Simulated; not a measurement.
Md83+, 18 electrons, occupied as [Ar].

Method: Dirac Kohn-Sham, LB94 model potential, spin-unpolarised, spherical densities, finite nucleus; Fermi nuclear charge, rms radius 5.89 fm (estimated from 0.836 A^(1/3) + 0.57 fm); computed with a radial shooting solver on a logarithmic mesh with Libxc functionals.

Energy parts (eV):
part                   energy
kinetic            1006126.78
electron-nucleus  -1788868.82
Hartree              62326.93
(The LB94 potential has no energy functional, so no total or exchange-correlation energy is given.)

Orbitals (lengths in bohr, moments of r in powers of bohr; <r^-3> diverges for s and p1/2; r(max) is where P^2 peaks; r(90%) holds 90 % of the orbital's charge):
orbital  occ.  eigenvalue (eV)  <r^-3>  r(90%)    r(max)  small-component weight
1s1/2       2        -154044.7       -  0.0221  0.006771                1.59e-01
2s1/2       2        -36012.62       -  0.0769   0.04166                3.87e-02
2p1/2       2        -35224.28       -  0.0659   0.02874                3.90e-02
2p3/2       4        -28939.72   51060  0.0806   0.03885                3.17e-02
3s1/2       2        -14130.09       -   0.178    0.1150                1.49e-02
3p1/2       2        -13828.09       -   0.170    0.1051                1.49e-02
3p3/2       4        -12143.40   15230   0.193    0.1232                1.29e-02

The highest occupied level is 3p3/2 at -12143.4 eV. The electron density at the nucleus is 1.319e+07 e/bohr^3. For comparison, the ionisation energy in NIST's Atomic Spectra Database is 12130 eV (theoretical). In exact Kohn-Sham theory the highest level is minus the ionisation energy, but local and semilocal functionals leave it too shallow, through self-interaction and a potential that decays too fast; potentials with the right tail come closer.

The calculation behind this took 0.06 s on one thread (processor not recorded).
